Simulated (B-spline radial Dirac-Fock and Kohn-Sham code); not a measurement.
## Fm²⁺: N4-O23O23 lines in intermediate coupling

System: Fm²⁺, [Rn] 5f12, inside a Watson sphere of charge -2 and radius 2.2 Å (a model of the Madelung potential; inside it an electron's potential energy is raised by 13.1 eV).

The computed values come from a radial finite-basis atomic code: Dirac-Fock energy differences between relaxed states, corrected for Breit and QED terms. The two-hole levels come from diagonalising the Coulomb interaction among the jj configurations; intensities are independent-particle Coulomb rates. Kinetic energies are from the vacuum level. Correlation and solid-state effects are left out. Open outer shells are spectators and are not coupled to the holes.

```
kinetic energy (eV)  J  leading jj holes (weight)  leading LS term (weight)  intensity (%)
              294.1  0                O2O2 (1.00)                ³P0 (0.64)           20.9
              391.2  2                O2O3 (1.00)                ¹D2 (0.69)           59.7
              394.4  1                O2O3 (1.00)                ³P1 (1.00)            1.7
              482.7  0                O3O3 (1.00)                ¹S0 (0.64)            1.5
              488.9  2                O3O3 (1.00)                ³P2 (0.69)           16.2
```

The strongest line, by its leading LS label ¹D2, lies at 391.2 eV. The mean weight of the leading component is 1.00 in jj and 0.73 in LS coupling, so jj labels describe these levels better.
